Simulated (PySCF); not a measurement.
# Ge3H8O

The system: Ge3H8O, a small molecule; neutral, singlet. The structure, one conformer, was relaxed in the gas phase by PBE0-D3(BJ)/def2-SVP. No frequency run checks that it is a minimum.

SMILES: [OH][GeH]([GeH3])[GeH3]

```
atom   x (Å)   y (Å)   z (Å)
 Ge1   0.040   0.538   0.572
 Ge2  -1.953  -0.255  -0.577
 Ge3   1.946  -0.911   0.222
  O4   0.547   2.117  -0.120
  H5  -0.261   0.716   2.083
  H6  -3.122   0.735  -0.402
  H7  -2.386  -1.625  -0.020
  H8  -1.664  -0.403  -2.082
  H9   3.215  -0.308   0.849
 H10   2.171  -1.120  -1.285
 H11   1.667  -2.279   0.874
 H12  -0.162   2.769  -0.096
```

Shieldings: GIAO PBE0/pcSseg-1. Shifts are against computed references at the same level: H TMS (σ 31.27 ppm). Core levels by delta-SCF with SCAN, pcX-2 on the ionised atom and pcseg-1 elsewhere, spin-free X2C; from the vacuum level, for chosen atoms.

(1) Give the NMR and core-level values of the distinct atoms.

(2) By CAM-B3LYP/def2-SVPD (TDDFT singlets, Tamm-Dancoff triplets, ionisation by delta-SCF), where does absorption start, and what does vertical ionisation take?

Results:

(1) 
```csv
atoms,bonded to,σ (ppm),δ (ppm),core level (eV)
Ge1,2 Ge + 1 O + 1 H,1334.8,-,-
Ge2,1 Ge + 3 H,1654.6,-,-
Ge3,1 Ge + 3 H,1649.8,-,-
O4,1 Ge + 1 H,339.2,-,1s 537.69
H5,1 Ge,25.38,5.89,-
H6 H7 H8,1 Ge,27.58,3.69,-
H9 H10 H11,1 Ge,27.49,3.78,-
H12,1 O,31.84,-0.58,-
```

Values are those of this one static structure, with the three H of a rotating XH3 group averaged; atoms that internal rotation interchanges would show their mean in an NMR spectrum.

(2) The lowest singlet lies at 5.87 eV (f 0.016), the strongest of the first 6 at 6.71 eV (f 0.379), the lowest triplet at 5.36 eV; vertical ionisation takes 9.52 eV.

Shieldings and excitations lack spin-orbit coupling, which matters at and next to atoms heavier than Zn.

Cost: 3 timed runs behind this (inputs of 12 atoms) needed 8.1 s to 2.3 min of wall time each, on one thread of Arm Neoverse V1. Of these: PBE0/pcSseg-1 NMR shielding, 40 s; TDDFT CAM-B3LYP/def2-SVPD, 2.3 min. The times give a sense of scale, and aren't a controlled comparison. The hosts were shared with other jobs.
